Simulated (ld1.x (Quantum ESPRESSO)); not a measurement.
**PBE PAW dataset for rhenium (Re), scalar-relativistic all-electron reference.**

```
Element                 : Re (Z = 75)
Generator               : ld1.x (Quantum ESPRESSO) 7.5
Type                    : PAW
Functional              : PBE
Relativity              : scalar-relativistic
Frozen core             : [Xe]
Valence charge          : 21
Reference configuration : 4f14 5d5 6s1.75 6p0 (charge +0.25)
Partial waves           : 6s (bound): rcut 2.32, rcutus 3.04 bohr; 6s channel at 0.4 Ry: rcut 2.32, rcutus 3.04 bohr; 6p (bound, empty): rcut 3.28, rcutus 4.58 bohr; 6p channel at 0.25 Ry: rcut 3.28, rcutus 4.58 bohr; 5d (bound): rcut 1.72, rcutus 2.02 bohr; 5d channel at 3.85 Ry: rcut 1.72, rcutus 2.02 bohr; 4f (bound): rcut 0.54, rcutus 0.60 bohr; 4f channel at -2.05 Ry: rcut 0.54, rcutus 0.60 bohr
Local potential         : all-electron potential smoothed inside 3.10 bohr (lloc = -1)
Core correction         : a·sin(br)/r model core, default radius (ld1.x builds one for every PAW set, though the input has nlcc=.false.)
Augmentation charge     : BESSEL, radius 0.48 bohr
```

(1) Is the overlap operator S = 1 + Σ q|β⟩⟨β| positive definite (Bessel basis up to 400 Ry)?

Answers

(1) No: its lowest eigenvalue is -4.193, in the p channel, so the generalised eigenproblem breaks down once the basis is large enough.

Its largest configuration-test error is +27 meV (4f14 5d5 6s1 6p0). Test run stopped at test 4 of 7 (negative rho), 1 before it not solved. Not counted: 4f14 5d5 6s0 6p0 (solver errors, printed error -5599 eV).

The ghost test of this file was not conclusive. Its overlap operator is not positive definite in a basis up to 400 Ry (lowest eigenvalue p -4.19), so the file is unfit for use: the generalised eigenproblem breaks down once the basis is large enough, and its test numbers describe a broken file.

Run time: the calculation behind this took 4.8 s on one thread (processor not recorded).
